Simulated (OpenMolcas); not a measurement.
Cr4+: moving the ligands

Cr4+ with 6 ligands (cyanide (C-bound)) in octahedral coordination (Oh) at 1.93 Å. A charge of +0.333 e stands 2.8 Å behind each ligand. Ligand basis ANO-RCC-VDZP.

```yaml
Program: OpenMolcas
Method: CASSCF
Basis: ANO-RCC-VDZP [5s4p2d1f]
Scalar_Hamiltonian: DKH2, point nucleus
Active_space: 2 electrons in 5 orbitals (3d)
State_averaging: 2S+1 = 3 even, 10 roots; 2S+1 = 1 even, 15 roots
Spin-orbit_coupling: RASSI with atomic mean-field integrals over the reference wave functions
```

Runs around this geometry, states (labels of O, the rotations of Oh). Energies in cm-1 above the lowest state or level, χT in cm3 K/mol; under a threefold ground state the first gap can be a small split of the lowest multiplet, not the spin-orbit step.

```
R (Å)  Ground state  First state of that spin  First gap with spin-orbit (degeneracies)  χT at 300 K  First state of another spin
 1.89           3T1                 3T2 39825                                2.0 (2, 3)        0.815                    1T2 13163
 1.93           3T1                 3T2 36426                                2.3 (2, 3)        0.806                    1T2 13539
 2.02           3T1                 3T2 30007                                3.2 (2, 3)        0.786                    1T2 14218
```

Taking the first state of the same spin as R^-n, n = -ln(30007 / 39825) / ln(2.02 / 1.89) = 4.3 between the shortest and longest distance.

An orbital triplet at a regular site is open to Jahn-Teller coupling, which can distort the site and quench the lowest spin-orbit gaps and is left out. Without dynamic correlation the repulsion within the d shell is too large (B by tens of per cent), so at a given field states of lower spin stand too high. Ligand-to-metal charge-transfer states are missing. With cyanide B can be far above the real value. With no ligand orbital active B as a rule stays too high, so bands that hang on it stand too high and its fall with covalency is understated. No π* orbital is active, which lowers the field, and the bond length is a model value, so 10Dq can be off either way by tens of per cent, and charge-transfer states below the high d-d states are missing. The least metal-like active orbital is 71 % on the metal (Löwdin) and no ligand orbital is active, so the numbers are rough (holds for R = 1.89; R = 1.93). The least metal-like active orbital is 72 % on the metal (Löwdin) and no ligand orbital is active, so the numbers are rough (holds for R = 2.02). No measured value stands beside these numbers; the geometry was imposed, not optimised, and the real ion may take another.

Time and hardware: 3 timed runs behind this (inputs of 13 atoms) took 41 to 43 s of wall time each, on one thread of Arm Neoverse V1 or Arm Neoverse V2. Launch command: `OMP_NUM_THREADS=1 MOLCAS_MEM=2457 MOLCAS_PROJECT=a pymolcas a.inp > a.log`. The hosts were shared with other jobs, which can slow a run.
